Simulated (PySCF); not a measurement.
**How the electrostatic solvation energy scales with the dielectric constant**

System: H₂Cl₂FGeN, singlet, at a GFN2-xTB geometry. Level: PySCF with PBE/6-31G. Sums are taken with unrounded values, so a last digit can differ.

IEF-PCM at a fixed geometry gives E(solvent) - E(gas) = -8.22 kcal/mol in methanol (ε = 32.613). Other solvents: tetrahydrofuran (ε = 7.4257), chloroform (ε = 4.7113), toluene (ε = 2.3741).

Problem. Estimate the other solvents by scaling with f(ε) = (ε - 1)/(2ε + 1) (Onsager, for a dipole).

Solution. f = 0.4774 for methanol; each estimate is -8.22 × f(ε)/0.4774.
| solvent | f(ε) | estimate (kcal/mol) | IEF-PCM run (kcal/mol) |
|---|---|---|---|
| tetrahydrofuran | 0.4054 | -6.98 | -6.85 |
| chloroform | 0.3561 | -6.13 | -5.94 |
| toluene | 0.2390 | -4.11 | -3.89 |
The scaling leaves out higher multipoles, the cavity's shape and the solute's polarisation. Cavity and dispersion terms are in neither column.
